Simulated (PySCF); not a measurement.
A species of formula C9H18 has this rotational fingerprint, computed with PBE0-D3(BJ)/def2-SVP geometry optimisation, gas phase (PySCF):

```
Rotational constants : A = 2175, B = 1361, C = 936.9 MHz
Dipole components    : |μa| = 0.03 D, |μb| = 0.00 D, |μc| = 0.00 D
Inertial defect      : -64.34 u·Å²
κ                    : -0.31
```

Question: Which candidate fits, each taken in the one conformer that was computed?
A. `[CH3:1][CH2:2][CH2:3][CH:4]1[CH2:5][CH2:6][CH2:7][CH2:8][CH2:9]1` with C1–C2–C3–C4 175°, C2–C3–C4–C5 -172°, C3–C4–C5–C6 180°, C4–C5–C6–C7 55°, C5–C6–C7–C8 -55°, C6–C7–C8–C9 55°
B. `[CH3:1][C:2]([CH3:3])([CH3:4])[CH:5]1[CH2:6][CH2:7][CH2:8][CH2:9]1` with C2–C5–C6–C7 -169°, C5–C6–C7–C8 25°, C6–C7–C8–C9 0°, C7–C8–C9–C5 -25°
C. `[CH2:1]=[C:2]([CH3:3])[CH2:4][C:5]([CH3:6])([CH3:7])[CH2:8][CH3:9]` with C1–C2–C4–C5 -86°, C2–C4–C5–C6 66°, C4–C5–C8–C9 -175°
D. `[CH3:1][C@@H:2]1[CH2:3][CH2:4][CH2:5][CH2:6][CH2:7][C@H:8]1[CH3:9]` with C1–C2–C3–C4 165°, C2–C3–C4–C5 89°, C3–C4–C5–C6 -39°, C4–C5–C6–C7 -39°
E. `[CH3:1][CH2:2][CH2:3][CH2:4][CH2:5][C:6]1([CH3:7])[CH2:8][CH2:9]1` with C1–C2–C3–C4 180°, C2–C3–C4–C5 180°, C3–C4–C5–C6 177°, C4–C5–C6–C7 64°

Answer: D. It is C[C@@H]1CCCCC[C@H]1C, an asymmetric top, point group C2. The candidates at the same level (rigid rotor, commonest isotopes):

```json
{"SMILES": "CCCC1CCCCC1", "A (MHz)": "3745", "B (MHz)": "772.0", "C (MHz)": "677.7", "μa (D)": "0.02", "μb (D)": "0.05", "μc (D)": "0.05", "Δ (u·Å²)": "-43.81", "point group": "C1", "rotor": "near-prolate asymmetric top"}
{"SMILES": "CCCCCC1(C)CC1", "A (MHz)": "4268", "B (MHz)": "558.8", "C (MHz)": "539.1", "μa (D)": "0.11", "μb (D)": "0.15", "μc (D)": "0.00", "Δ (u·Å²)": "-85.43", "point group": "C1", "rotor": "near-prolate asymmetric top"}
{"SMILES": "CC(C)(C)C1CCCC1", "A (MHz)": "2722", "B (MHz)": "1101", "C (MHz)": "980.0", "μa (D)": "0.00", "μb (D)": "0.00", "μc (D)": "0.01", "Δ (u·Å²)": "-128.82", "point group": "Cs", "rotor": "asymmetric top"}
{"SMILES": "C=C(C)CC(C)(C)CC", "A (MHz)": "2213", "B (MHz)": "1051", "C (MHz)": "940.0", "μa (D)": "0.29", "μb (D)": "0.30", "μc (D)": "0.27", "Δ (u·Å²)": "-171.74", "point group": "C1", "rotor": "asymmetric top"}
{"SMILES": "C[C@@H]1CCCCC[C@H]1C", "A (MHz)": "2175", "B (MHz)": "1361", "C (MHz)": "936.9", "μa (D)": "0.03", "μb (D)": "0.00", "μc (D)": "0.00", "Δ (u·Å²)": "-64.34", "point group": "C2", "rotor": "asymmetric top"}
```

`CC(C)(C)C1CCCC1` has A 25 % too high; `CCCCCC1(C)CC1` has A 96 % too high; `C=C(C)CC(C)(C)CC` has B 23 % too low; `CCCC1CCCCC1` has A 72 % too high. In the right answer the symmetry axis of this C2 structure is a, so μb and μc vanish by symmetry. No structure here is proved a minimum.

Timing: 5 timed runs behind this (PBE0-D3(BJ)/def2-SVP geometry optimisation; inputs of 27 atoms) needed 1.8 to 8.1 min of wall time each (median 3.2 min), on one thread of AMD EPYC 7B13 or Arm Neoverse V1 (where recorded). Some hosts were shared, so the times are rough.
